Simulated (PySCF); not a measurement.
C4H7, charge +1, singlet, geometry from GFN2-xTB (a state made from the parent by changing its charge); DF-B3LYP5/6-31G* run with PySCF.

Input for PySCF:
```python
from pyscf import gto, scf, dft

mol = gto.M(
    atom='''
C    -0.358063    1.286733   -0.481565
C     0.036637    0.041056   -0.014638
C     1.400395   -0.209393    0.035579
C    -0.952952   -0.982530    0.410910
H    -1.405876    1.556454   -0.543220
H     0.359907    2.033301   -0.796579
H     1.782675   -1.157883    0.394979
H     2.129815    0.527452   -0.276067
H    -1.898598   -0.531072    0.696651
H    -1.148743   -1.666452   -0.416384
H    -0.575288   -1.576995    1.238900
''',
    basis='6-31g*',
    charge=1,
    spin=0,
    verbose=4,
)

mf = dft.RKS(mol)
mf.xc = 'b3lyp5'
mf = mf.density_fit(auxbasis='def2-universal-jkfit')
mf.kernel()
```

It wrote (shortened):

```
PySCF version 2.14.0

[INPUT] verbose = 4
[INPUT] num. atoms = 11
[INPUT] num. electrons = 30
[INPUT] charge = 1
[INPUT] spin (= nelec alpha-beta = 2S) = 0
[INPUT] symmetry False subgroup None
[INPUT] Mole.unit = angstrom
[INPUT] Symbol           X                Y                Z      unit          X                Y                Z       unit  Magmom
[INPUT]  1 C     -0.358063000000   1.286733000000  -0.481565000000 AA   -0.676641005340   2.431572965440  -0.910025961176 Bohr   0.0
[INPUT]  2 C      0.036637000000   0.041056000000  -0.014638000000 AA    0.069233896026   0.077584595770  -0.027661811011 Bohr   0.0
[INPUT]  3 C      1.400395000000  -0.209393000000   0.035579000000 AA    2.646363016210  -0.395695422401   0.067234565786 Bohr   0.0
[INPUT]  4 C     -0.952952000000  -0.982530000000   0.410910000000 AA   -1.800818289857  -1.856712609169   0.776507361845 Bohr   0.0
[INPUT]  5 H     -1.405876000000   1.556454000000  -0.543220000000 AA   -2.656720605099   2.941271785484  -1.026537025386 Bohr   0.0
[INPUT]  6 H      0.359907000000   2.033301000000  -0.796579000000 AA    0.680125660314   3.842382018804  -1.505316146580 Bohr   0.0
[INPUT]  7 H      1.782675000000  -1.157883000000   0.394979000000 AA    3.368767519109  -2.188081754290   0.746402134955 Bohr   0.0
[INPUT]  8 H      2.129815000000   0.527452000000  -0.276067000000 AA    4.024767045991   0.996739823854  -0.521691022030 Bohr   0.0
[INPUT]  9 H     -1.898598000000  -0.531072000000   0.696651000000 AA   -3.587830240647  -1.003580632425   1.316479594404 Bohr   0.0
[INPUT] 10 H     -1.148743000000  -1.666452000000  -0.416384000000 AA   -2.170809657511  -3.149137879734  -0.786851722651 Bohr   0.0
[INPUT] 11 H     -0.575288000000  -1.576995000000   1.238900000000 AA   -1.087136762749  -2.980088649808   2.341181695724 Bohr   0.0

nuclear repulsion = 113.112509354163
number of shells = 38
number of NR pGTOs = 136
number of NR cGTOs = 70
basis = 6-31g*
ecp = {}

******** <class 'pyscf.df.df_jk.DFRKS'> ********
method = DFRKS
initial guess = minao
damping factor = 0
level_shift factor = 0
DIIS = <class 'pyscf.scf.diis.CDIIS'>
diis_start_cycle = 1
diis_space = 8
diis_damp = 0
SCF conv_tol = 1e-09
SCF conv_tol_grad = None
SCF max_cycles = 50
direct_scf = False
XC library pyscf.dft.libxc version 7.1.2
    S. Lehtola, C. Steigemann, M. J. T. Oliveira, and M. A. L. Marques,  SoftwareX 7, 1–5 (2018)
XC functionals = b3lyp5
    P. A. M. Dirac,  Math. Proc. Cambridge Philos. Soc. 26, 376 (1930)
    F. Bloch,  Z. Phys. 57, 545 (1929)
    A. D. Becke,  Phys. Rev. A 38, 3098 (1988)
    C. Lee, W. Yang, and R. G. Parr,  Phys. Rev. B 37, 785 (1988)
    B. Miehlich, A. Savin, H. Stoll, and H. Preuss,  Chem. Phys. Lett. 157, 200 (1989)
    S. H. Vosko, L. Wilk, and M. Nusair,  Can. J. Phys. 58, 1200 (1980)
radial grids:
    Treutler-Ahlrichs [JCP 102, 346 (1995); DOI:10.1063/1.469408] (M4) radial grids

becke partition: Becke, JCP 88, 2547 (1988); DOI:10.1063/1.454033
pruning grids: <function nwchem_prune>
grids dens level: 3
symmetrized grids: False
atomic radii adjust function: <function treutler_atomic_radii_adjust>
small_rho_cutoff = 0
Set gradient conv threshold to 3.16228e-05
Initial guess from minao.
tot grids = 125128
******** <class 'pyscf.df.df.DF'> ********
auxbasis = def2-universal-jkfit
init E= -156.672943238705
  HOMO = -0.329102595421599  LUMO = -0.19301933123744  gap/eV = 3.70301
cycle= 1 E= -156.164507338997  delta_E= 0.508  |g|= 0.264  |ddm|= 2.83
  HOMO = -0.505869445080741  LUMO = -0.387790497200942  gap/eV = 3.21309
cycle= 2 E= -156.161101921421  delta_E= 0.00341  |g|= 0.292  |ddm|= 0.613
  HOMO = -0.527161540292321  LUMO = -0.369281534464723  gap/eV = 4.29613
cycle= 3 E= -156.183586319443  delta_E= -0.0225  |g|= 0.0319  |ddm|= 0.273
  HOMO = -0.523681942209043  LUMO = -0.366747075301203  gap/eV = 4.27042
cycle= 4 E= -156.183741750209  delta_E= -0.000155  |g|= 0.0198  |ddm|= 0.0445
  HOMO = -0.524278960828444  LUMO = -0.366908233138537  gap/eV = 4.28228
cycle= 5 E= -156.183832531386  delta_E= -9.08e-05  |g|= 0.00545  |ddm|= 0.0188
  HOMO = -0.524244752030419  LUMO = -0.366992332671618  gap/eV = 4.27906
cycle= 6 E= -156.183838482973  delta_E= -5.95e-06  |g|= 0.00324  |ddm|= 0.00714
  HOMO = -0.524175268996515  LUMO = -0.367010708242535  gap/eV = 4.27667
cycle= 7 E= -156.183841697939  delta_E= -3.21e-06  |g|= 0.000121  |ddm|= 0.00283
  HOMO = -0.524173173950572  LUMO = -0.36700018956948  gap/eV = 4.27689
cycle= 8 E= -156.183841701516  delta_E= -3.58e-09  |g|= 4.75e-05  |ddm|= 0.000151
  HOMO = -0.524182671163948  LUMO = -0.367011654009751  gap/eV = 4.27684
cycle= 9 E= -156.183841702146  delta_E= -6.31e-10  |g|= 6.6e-06  |ddm|= 5.25e-05
  HOMO = -0.524180725650583  LUMO = -0.367009323084667  gap/eV = 4.27685
Extra cycle  E= -156.183841702148  delta_E= -1.82e-12  |g|= 6e-06  |ddm|= 1.6e-05
converged SCF energy = -156.183841702148
```
